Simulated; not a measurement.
One change: `B[SiH](Cl)[SnH3]` becomes `Cl[SiH2][SnH3]`.

PBE0-D4/def2-TZVP geometries, multiplicity 1.

Elements past krypton have def2 core potentials.

```json
{"property": "LUMO energy (PBE0/def2-TZVPP) / eV", "`B[SiH](Cl)[SnH3]`": "-1.94"}
{"property": "LUMO energy (ωB97M-V/def2-TZVPP) / eV", "`B[SiH](Cl)[SnH3]`": "-0.15"}
{"property": "HOMO energy (B3LYP/def2-TZVPP) / eV", "`B[SiH](Cl)[SnH3]`": "-7.12"}
{"property": "HOMO–LUMO gap (PBE0/def2-TZVPP) / eV", "`B[SiH](Cl)[SnH3]`": "5.39"}
{"property": "size of the dipole moment (ωB97M-V/def2-TZVPP) / D", "`B[SiH](Cl)[SnH3]`": "1.06"}
{"property": "HOMO energy (PBE/def2-TZVPP) / eV", "`B[SiH](Cl)[SnH3]`": "-6.41"}
```

Q: Give the same properties after the change, and the shifts. (Best estimate.)

A: Computed: 
```json
{"property": "LUMO energy (PBE0/def2-TZVPP) / eV", "`Cl[SiH2][SnH3]`": "-0.63", "shift": "1.31"}
{"property": "LUMO energy (ωB97M-V/def2-TZVPP) / eV", "`Cl[SiH2][SnH3]`": "1.11", "shift": "1.26"}
{"property": "HOMO energy (B3LYP/def2-TZVPP) / eV", "`Cl[SiH2][SnH3]`": "-7.70", "shift": "-0.58"}
{"property": "HOMO–LUMO gap (PBE0/def2-TZVPP) / eV", "`Cl[SiH2][SnH3]`": "7.26", "shift": "1.87"}
{"property": "size of the dipole moment (ωB97M-V/def2-TZVPP) / D", "`Cl[SiH2][SnH3]`": "1.21", "shift": "0.15"}
{"property": "HOMO energy (PBE/def2-TZVPP) / eV", "`Cl[SiH2][SnH3]`": "-6.80", "shift": "-0.39"}
```

With PBE0 the HOMO falls by 0.57 eV and the LUMO rises by 1.31 eV, so the gap widens by about 1.88 eV. PBE moves the HOMO by -0.39 eV and ωB97M-V by -0.68 eV. The zero-point energy changes by -33.1 kJ/mol with -6 modes. Dipoles are sizes alone; their direction can turn.

B3LYP here is the variant with VWN-RPA as its local correlation; programs differ in this.

Wall times of runs on species here (8 to 10 atoms): PBE0-D4/def2-TZVPP single point (2 runs), 2.8 to 3.8 s each; B97M-V/def2-TZVPP single point (2 runs), 8.5 to 14 s each; wB97M-V/def2-TZVPP single point (2 runs), 11 to 16 s each; PBE0-D4/def2-TZVP relaxation (2 runs), 28 s to 3 min each; PBE0-D4/def2-TZVP vibrational analysis (2 runs), 2 to 2.3 min each. They ran on 2 to 4 threads of Arm Neoverse V1 or Arm Neoverse V2. The hosts were shared, so the times are rough. The program was a development build.
